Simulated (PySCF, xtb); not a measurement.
Al2(mu-F)2(OH)4 (Al₂F₂H₄O₄), SMILES [OH][Al]([OH])[F].[OH][Al]([OH])[F] (of the two monomers; the molecule is their bridged dimer), neutral, multiplicity 1.

GFN2-xTB (xtb 6.7.1) at its own geometry gives an orbital gap of 8.05 eV and a dipole moment of 0.25 D.

Coordinates come from a B3LYP-D3(BJ)/def2-SVP optimisation. The isomer is the one that the SMILES or the coordinates give; other isomers of the formula were not compared. Other conformers were not sampled.

What does PySCF with CAM-B3LYP/def2-TZVP give? (The exact figures need the calculation; the answer reports its results.)

gap 10.97 eV (levels -10.57 and 0.40 eV), dipole 0.00 D.
